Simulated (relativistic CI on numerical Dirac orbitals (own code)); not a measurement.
Radial Dirac CI calculation of Cn⁹⁷⁺.

Command:

```sh
python run_levels.py task.json out
```

Input:

```
atom Cn  Z=112  charge=97  electrons=15
nucleus A=285  rms_radius_fm=6.0716
hamiltonian dirac-coulomb  breit=off  qed=on  c_scale=2
orbitals kli  potential=per-configuration
slater_scale 1
correlation none
mixing on
grid step=0.0125 r_max=2
scf mixing=0.4 start=bare max_iterations=150 tolerance=2e-08 node_fill=0.05
configurations
  [Ne] 3s2 3p3
end
```

Output:

```
SCF 1: [Ne] 3s2 3p3
 iter      energy (Ha)   residual   last orbital (Ha)
    1    -28035.790868   6.11e+00   -706.81051
    2    -28061.411336   3.68e+00   -652.05241
    3    -28075.525969   7.67e-02   -573.62377
    4    -28075.533828   8.99e-03   -574.22786
    5    -28075.534562   6.80e-05   -574.12109
    6    -28075.534565   6.15e-06   -574.12260
    7    -28075.534565   1.13e-07   -574.12251
    8    -28075.534565   1.90e-09   -574.12251
orbital energies (Ha): 1s -6189.6444  2s -1436.0403  2p1/2 -1412.1323  2p3/2 -1347.1226  3s -601.3090  3p1/2 -591.9847  3p3/2 -574.1225
configuration averages (Ha): Dirac-Coulomb, Breit, QED
  3p3                         -28075.534565    0.000000   24.383375
levels: no., configuration, term, J, E (cm-1), weight
   1 3p3                    2P*  3/2              0.0  0.48
   2 3p3                    4S*  3/2        3715389.1  0.55
   3 3p3                    2D*  5/2        3881638.7  1.00
   4 3p3                    2P*  1/2        4080679.2  1.00
   5 3p3                    2P*  3/2        7831600.3  0.52
lowest total energy -28068.838723 Ha
end: converged
```

Against the reference input this run has: start potential bare, speed of light × 2, Breit term off. The reference run ends at -32881.876116 Ha with Breit and QED terms. With a changed speed of light or nuclear radius the levels are not those of the real ion, and the QED model is not rescaled.
